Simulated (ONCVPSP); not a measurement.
Building the ONCV potential for terbium (Tb) (LDA (Perdew-Wang 92), fully relativistic).

Input for ONCVPSP 4.0.1:

```
# ATOM AND REFERENCE CONFIGURATION
# atsym  z   nc   nv     iexc    psfile
  Tb 65.00   10    4  -001012      upf
#
#   n    l    f
    1    0    2.00
    2    0    2.00
    2    1    6.00
    3    0    2.00
    3    1    6.00
    3    2   10.00
    4    0    2.00
    4    1    6.00
    4    2   10.00
    4    3    8.00
    5    0    2.00
    5    1    6.00
    5    2    1.00
    6    0    2.00
#
# PSEUDOPOTENTIAL AND OPTIMIZATION
# lmax
    2
#
#   l,   rc,      ep,       ncon, nbas, qcut
    0    2.30    0.00    4    8    6.30
    1    2.05    0.00    4    8    7.90
    2    2.85    0.00    4    9    6.60
#
# LOCAL POTENTIAL
# lloc, lpopt,  rc(5),   dvloc0
    4    2    1.35   -1.00
#
# VANDERBILT-KLEINMAN-BYLANDER PROJECTORs
# l, nproj, debl
    0    2    1.50
    1    1    2.80
    2    1    1.20
#
# MODEL CORE CHARGE
# icmod, fcfact, rcfact
    3    4.50    1.60
#
# LOG DERIVATIVE ANALYSIS
# epsh1, epsh2, depsh
   -3.00    5.00    0.02
#
# OUTPUT GRID
# rlmax, drl
    6.00    0.01
#
# TEST CONFIGURATIONS
# ncnf
    4
# nvcnf
#   n    l    f
    4
    5    0    2.00
    5    1    6.00
    5    2    1.00
    6    0    1.00
#
    4
    5    0    2.00
    5    1    6.00
    5    2    1.00
    6    0    0.00
#
    4
    5    0    2.00
    5    1    6.00
    5    2    0.00
    6    0    0.00
#
    4
    5    0    2.00
    5    1    6.00
    5    2    2.00
    6    0    0.00
#
```

Command:

```bash
oncvpspr.x < Tb.dat > Tb.out
```

Resulting log (shortened: citation, most of the input echo, consistency checks and plot data are left out):

```
ONCVPSP  (Optimized Norm-Conservinng Vanderbilt PSeudopotential)
relativistic version 4.0.1

#   n    l    f        energy (Ha)
    1    0    2.00    -1.9022896D+03
    2    0    2.00    -3.1543038D+02
    2    1    6.00    -2.7245781D+02    -2.9986152D+02
    3    0    2.00    -7.0166141D+01
    3    1    6.00    -5.7731185D+01    -6.3385057D+01
    3    2   10.00    -4.4776769D+01    -4.6011191D+01
    4    0    2.00    -1.4089119D+01
    4    1    6.00    -1.0161770D+01    -1.1432038D+01
    4    2   10.00    -5.5467736D+00    -5.7770676D+00
    4    3    8.00    -3.2269595D-01    -3.5384852D-01
    5    0    2.00    -1.8858572D+00
    5    1    6.00    -9.7770748D-01    -1.1511607D+00
    5    2    1.00    -9.0968197D-02    -1.0127648D-01
    6    0    2.00    -1.5940116D-01

Reference configufation results
  iterations    32
  all-electron total energy (Ha)   -1.17109808D+04

Begin loop to  construct optimized pseudo wave functions
and semi-local pseudopoentials for all angular momenta

Calculating optimized projector #   1

 for l=   0

    Fraction of norm inside rc  0.973804
    Optimizing pswf for qcut=   6.31 a_B^-1,  ecut=  19.89 Ha
    Residual kinetic energy error=  4.12D-08 Ha

    Energy error per electron        Cutoff
         Ha          eV             Ha
         0.01000     0.27211        8.05
         0.00100     0.02721       11.39
         0.00010     0.00272       14.00
         0.00001     0.00027       15.96

Calculating optimized projector #   2

 for l=   0

    Fraction of norm inside rc  0.088683
    Optimizing pswf for qcut=   6.31 a_B^-1,  ecut=  19.89 Ha
    Residual kinetic energy error=  9.75D-08 Ha

    Energy error per electron        Cutoff
         Ha          eV             Ha
         0.01000     0.27211        4.76
         0.00100     0.02721       10.51
         0.00010     0.00272       13.72
         0.00001     0.00027       16.08

Calculating optimized projector #   1

 for l=   1

    Fraction of norm inside rc  0.825966
    Optimizing pswf for qcut=   7.90 a_B^-1,  ecut=  31.21 Ha
    Residual kinetic energy error=  1.66D-08 Ha

    Energy error per electron        Cutoff
         Ha          eV             Ha
         0.01000     0.27211       10.94
         0.00100     0.02721       16.83
         0.00010     0.00272       20.97
         0.00001     0.00027       24.17

Calculating optimized projector #   1

 for l=   1

    Fraction of norm inside rc  0.873393
    Optimizing pswf for qcut=   7.90 a_B^-1,  ecut=  31.21 Ha
    Residual kinetic energy error=  1.72D-08 Ha

    Energy error per electron        Cutoff
         Ha          eV             Ha
         0.01000     0.27211        6.90
         0.00100     0.02721       16.32
         0.00010     0.00272       20.71
         0.00001     0.00027       24.04

Calculating optimized projector #   1

 for l=   2

    Fraction of norm inside rc  0.587630
    Optimizing pswf for qcut=   6.59 a_B^-1,  ecut=  21.74 Ha
    Residual kinetic energy error=  5.02D-10 Ha

    Energy error per electron        Cutoff
         Ha          eV             Ha
         0.01000     0.27211        6.32
         0.00100     0.02721        9.13
         0.00010     0.00272       11.74
         0.00001     0.00027       14.05

Calculating optimized projector #   1

 for l=   2

    Fraction of norm inside rc  0.618788
    Optimizing pswf for qcut=   6.59 a_B^-1,  ecut=  21.74 Ha
    Residual kinetic energy error=  5.31D-10 Ha

    Energy error per electron        Cutoff
         Ha          eV             Ha
         0.01000     0.27211        6.63
         0.00100     0.02721        9.50
         0.00010     0.00272       12.12
         0.00001     0.00027       14.40

Construct Vanderbilt / Kleinmman-Bylander projectors

B matrix Hermiticity error, ll=  0  kap= -1
   1   2    1.5073D-04

  Orthonormal projector coefficients  6.2034E+00  1.3498E+00

 Orthonormal scalar projector coefficients, l =  1
  3.0702E+00  1.3476E-03

 Orthonormal spin-orbit projector coefficients, l =  1
  3.0103E-01 -2.7489E-02

 Orthonormal scalar projector coefficients, l =  2
  1.6240E+00  2.8681E-04

 Orthonormal spin-orbit projector coefficients, l =  2
  2.3087E-02 -1.3450E-02

Model core correction analysis
  based on d2Exc/dn_idn_j

d2excae - all-electron derivatives

   -2.007586D-02   -1.751829D-02   -6.606832D-03   -1.556245D-03
   -1.751831D-02   -1.729424D-02   -9.010673D-03   -2.682534D-03
   -6.606834D-03   -9.010603D-03   -1.343044D-02   -1.281417D-02
   -1.556223D-03   -2.682355D-03   -1.281134D-02   -2.011331D-02

d2excps - pseudofunction derivatives with no core correction

   -4.257339D-02   -3.130339D-02   -1.055142D-02   -3.401311D-03
   -3.130454D-02   -2.965188D-02   -1.394315D-02   -4.091527D-03
   -1.055170D-02   -1.394318D-02   -1.776122D-02   -1.540037D-02
   -3.401711D-03   -4.091233D-03   -1.539631D-02   -2.318242D-02

rms 2nd derivative error    8.555139E-03

rmatch, rhocmatch    1.1242    5.0888

Teter function model core charge with specified parameters

d2excps - pseudofunction derivatives with core correction

   -2.201785D-02   -1.866979D-02   -7.330363D-03   -1.978046D-03
   -1.866975D-02   -1.940503D-02   -1.065966D-02   -3.324105D-03
   -7.330254D-03   -1.065937D-02   -1.625364D-02   -1.514220D-02
   -1.977980D-03   -3.323743D-03   -1.513812D-02   -2.302074D-02

rms 2nd derivative error    1.691874E-03

Pseudoatom total energy  -38.364606

Diagnostic tests using Vanderbilt-Kleinman-Bylander pseudopotentials
  relativistic with J = L +/- 1/2 projectors

   l  kap   rcore       rmatch      e in        delta e    norm test   slope test

   0  -1   2.3046236   2.3745970  -1.8858572   0.0000011   1.0001463   1.0001356
   0  -1   2.3046236   2.3745970  -0.1594012   0.0000010   1.0000210   1.0000169

   1  -2   2.0570193   2.1194749  -0.9777075  -0.0000032   0.9999958   1.0000062
   1   1   2.0570193   2.1194749  -1.1511607  -0.0000008   0.9999986   0.9999989

   2  -3   2.8584284   2.9452164  -0.0909682  -0.0000005   0.9999996   1.0000077
   2   2   2.8584284   2.9452164  -0.1012765   0.0000006   1.0000013   0.9999941

Diagnostic tests using Vanderbilt-Kleinman-Bylander pseudopotentials
  relativistic with scalar and spin-orbit non-local projectors

   l  kap   rcore       rmatch      e in        delta e    norm test   slope test

   0  -1   2.3046236   2.3745970  -1.8858572   0.0000011   1.0001463   1.0001356
   0  -1   2.3046236   2.3745970  -0.1594012   0.0000010   1.0000210   1.0000169

   1  -2   2.0570193   2.1194749  -0.9777075  -0.0005226   1.0001770   0.9996926
   1   1   2.0570193   2.1194749  -1.1511607  -0.0005298   1.0001668   0.9997784

   2  -3   2.8584284   2.9452164  -0.0909682  -0.0000295   1.0000146   0.9997184
   2   2   2.8584284   2.9452164  -0.1012765  -0.0000310   1.0000248   0.9997365

Ghost test for J = L + 1/2

 Testing for bound ghosts
   n   l    E NL Schr. Eq   E Basis Diag.   E Cutoff

   1   0       -1.885856       -1.885854     49.92
   2   0       -0.159400       -0.141505     49.92

   2   1       -0.977711       -0.977692     52.84

   3   2       -0.090969       -0.089447     42.14

 Testing for highly-localized positive-energy ghosts
       l    <radius>/rc     E Basis Diag.   E Cutoff

Ghost test for J = L - 1/2

 Testing for bound ghosts
   n   l    E NL Schr. Eq   E Basis Diag.   E Cutoff

   1   0       -1.885856       -1.885854     49.92
   2   0       -0.159400       -0.141505     49.92

   2   1       -1.151161       -1.151154     52.84

   3   2       -0.101276       -0.100084     42.14

 Testing for highly-localized positive-energy ghosts
       l    <radius>/rc     E Basis Diag.   E Cutoff

Test configuration 0

   n   l kap    f        eae           eps        diff
   1   0  -1  2.0000-1902.28957149
   2   0  -1  2.0000 -315.43037846
   2   1  -2  4.0000 -272.45780765
   2   1   1  2.0000 -299.86151713
   3   0  -1  2.0000  -70.16614139
   3   1  -2  4.0000  -57.73118515
   3   1   1  2.0000  -63.38505676
   3   2  -3  6.0000  -44.77676885
   3   2   2  4.0000  -46.01119133
   4   0  -1  2.0000  -14.08911874
   4   1  -2  4.0000  -10.16176962
   4   1   1  2.0000  -11.43203759
   4   2  -3  6.0000   -5.54677357
   4   2   2  4.0000   -5.77706758
   4   3  -4  4.5714   -0.32269595
   4   3   3  3.4286   -0.35384852
   5   0  -1  2.0000   -1.88585721   -1.88585614    1.08E-06
   5   1  -2  4.0000   -0.97770748   -0.97771070   -3.22E-06
   5   1   1  2.0000   -1.15116067   -1.15116146   -7.89E-07
   5   2  -3  0.6000   -0.09096820   -0.09096870   -5.07E-07
   5   2   2  0.4000   -0.10127648   -0.10127584    6.44E-07
   6   0  -1  2.0000   -0.15940116   -0.15940014    1.02E-06

    Total energies and differences
      AE_ref= -1.17109808E+04  AE_tst= -1.17109808E+04  dif=  0.00E+00
      PS_ref= -3.83646061E+01  PS_tst= -3.83646061E+01  dif=  2.77E-13
      PSP excitation error= -2.77E-13

Test configuration 1

   n   l kap    f        eae           eps        diff
   1   0  -1  2.0000-1902.52950562
   2   0  -1  2.0000 -315.66901452
   2   1  -2  4.0000 -272.69650091
   2   1   1  2.0000 -300.10029034
   3   0  -1  2.0000  -70.40435000
   3   1  -2  4.0000  -57.96939591
   3   1   1  2.0000  -63.62329073
   3   2  -3  6.0000  -45.01497420
   3   2   2  4.0000  -46.24940362
   4   0  -1  2.0000  -14.32744807
   4   1  -2  4.0000  -10.40014326
   4   1   1  2.0000  -11.67037847
   4   2  -3  6.0000   -5.78515356
   4   2   2  4.0000   -6.01544011
   4   3  -4  4.5714   -0.56090147
   4   3   3  3.4286   -0.59207821
   5   0  -1  2.0000   -2.12426562   -2.12616904   -1.90E-03
   5   1  -2  4.0000   -1.21533409   -1.21627051   -9.36E-04
   5   1   1  2.0000   -1.38917585   -1.39034811   -1.17E-03
   5   2  -3  0.6000   -0.31072089   -0.31082981   -1.09E-04
   5   2   2  0.4000   -0.32275193   -0.32288999   -1.38E-04
   6   0  -1  1.0000   -0.35542776   -0.35536245    6.53E-05

    Total energies and differences
      AE_ref= -1.17109808E+04  AE_tst= -1.17107254E+04  dif=  2.55E-01
      PS_ref= -3.83646061E+01  PS_tst= -3.81092945E+01  dif=  2.55E-01
      PSP excitation error=  3.27E-05

Test configuration 2

   n   l kap    f        eae           eps        diff
   1   0  -1  2.0000-1902.80973410
   2   0  -1  2.0000 -315.94724226
   2   1  -2  4.0000 -272.97482465
   2   1   1  2.0000 -300.37874445
   3   0  -1  2.0000  -70.68158022
   3   1  -2  4.0000  -58.24662961
   3   1   1  2.0000  -63.90057579
   3   2  -3  6.0000  -45.29225087
   3   2   2  4.0000  -46.52669815
   4   0  -1  2.0000  -14.60488868
   4   1  -2  4.0000  -10.67768496
   4   1   1  2.0000  -11.94784813
   4   2  -3  6.0000   -6.06274220
   4   2   2  4.0000   -6.29301015
   4   3  -4  4.5714   -0.83805709
   4   3   3  3.4286   -0.86928510
   5   0  -1  2.0000   -2.40159439   -2.40706820   -5.47E-03
   5   1  -2  4.0000   -1.49037964   -1.49320601   -2.83E-03
   5   1   1  2.0000   -1.66526167   -1.66874996   -3.49E-03
   5   2  -3  0.6000   -0.56067610   -0.56104121   -3.65E-04
   5   2   2  0.4000   -0.57466214   -0.57512513   -4.63E-04
   6   0  -1  0.0000   -0.56597258   -0.56597258    0.00E+00

    Total energies and differences
      AE_ref= -1.17109808E+04  AE_tst= -1.17102647E+04  dif=  7.16E-01
      PS_ref= -3.83646061E+01  PS_tst= -3.76488059E+01  dif=  7.16E-01
      PSP excitation error=  2.53E-04

Test configuration 3

psatom_r: WARNING lschvkbb convergence error n,l,kap,iter=   3   2  -3

ea(ii),et,emin,emax -9.904324E-02 -1.089476E-01 -1.089476E-01 -1.089476E-01

psatom_r: WARNING lschvkbb convergence error n,l,kap,iter=   1   0  -1

ea(ii),et,emin,emax -1.908484E+00 -1.717636E+00 -1.717636E+00 -1.717636E+00

psatom_r: WARNING lschvkbb convergence error n,l,kap,iter=   2   1  -2

ea(ii),et,emin,emax -9.997854E-01 -8.998069E-01 -8.998069E-01 -8.998069E-01

psatom_r: WARNING lschvkbb convergence error n,l,kap,iter=   3   2  -3

ea(ii),et,emin,emax -9.904324E-02 -8.913891E-02 -8.913891E-02 -8.913891E-02

psatom_r: WARNING lschvkbb convergence error n,l,kap,iter=   2   0  -1

ea(ii),et,emin,emax -1.755434E-01 -1.579890E-01 -1.579890E-01 -1.579890E-01
run_config_r: WARNING for fully non-local PS atom,
 WARNING no output for configuration 4

Test configuration 4

   n   l kap    f        eae           eps        diff
   1   0  -1  2.0000-1902.45971747
   2   0  -1  2.0000 -315.59599064
   2   1  -2  4.0000 -272.62354876
   2   1   1  2.0000 -300.02747937
   3   0  -1  2.0000  -70.33284031
   3   1  -2  4.0000  -57.89788271
   3   1   1  2.0000  -63.55172684
   3   2  -3  6.0000  -44.94306871
   3   2   2  4.0000  -46.17746283
   4   0  -1  2.0000  -14.25538389
   4   1  -2  4.0000  -10.32778539
   4   1   1  2.0000  -11.59821055
   4   2  -3  6.0000   -5.71234831
   4   2   2  4.0000   -5.94271027
   4   3  -4  4.5714   -0.48821074
   4   3   3  3.4286   -0.51933093
   5   0  -1  2.0000   -2.05059587   -2.05081741   -2.22E-04
   5   1  -2  4.0000   -1.14680210   -1.14536939    1.43E-03
   5   1   1  2.0000   -1.31855188   -1.31736426    1.19E-03
   5   2  -3  1.2000   -0.26409924   -0.26307554    1.02E-03
   5   2   2  0.8000   -0.27485906   -0.27380473    1.05E-03
   6   0  -1  0.0000   -0.32517971   -0.32517971    0.00E+00

    Total energies and differences
      AE_ref= -1.17109808E+04  AE_tst= -1.17106767E+04  dif=  3.04E-01
      PS_ref= -3.83646061E+01  PS_tst= -3.80601594E+01  dif=  3.04E-01
      PSP excitation error= -3.39E-04
```

The run took about 5.6 s on one core of a shared server CPU.
